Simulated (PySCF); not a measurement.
Isomers of C2H4N2. Gas-phase values, no solvent. One relaxed conformer stands for each flexible species; it need not be the lowest. Strings in code marks are SMILES.

Computed with PySCF 2.14.0 with PBE-D3(BJ)/def2-TZVP // B3LYP-D3(BJ)/def2-TZVP. All candidates: neutral, multiplicity 1. 

```
Property          Value
-------------  --------
HOMO–LUMO gap   3.13 eV
LUMO           -1.47 eV
HOMO           -4.59 eV
```

Q: Say which member has these values.
(A) `[H]/N=C\N=C` (C–N–C–N torsion 68°)
(B) `CNC#N`
(C) `[H]/N=C\C=N/[H]` (N–C–C–N torsion 180°)
(D) `N=C=CN`

A: D, `N=C=CN`. The others give `CNC#N`: 5.58 eV, -0.57 eV, -6.15 eV; `[H]/N=C\N=C` (C–N–C–N torsion 68°): 3.68 eV, -2.41 eV, -6.09 eV; `[H]/N=C\C=N/[H]` (N–C–C–N torsion 180°): 3.15 eV, -3.11 eV, -6.25 eV
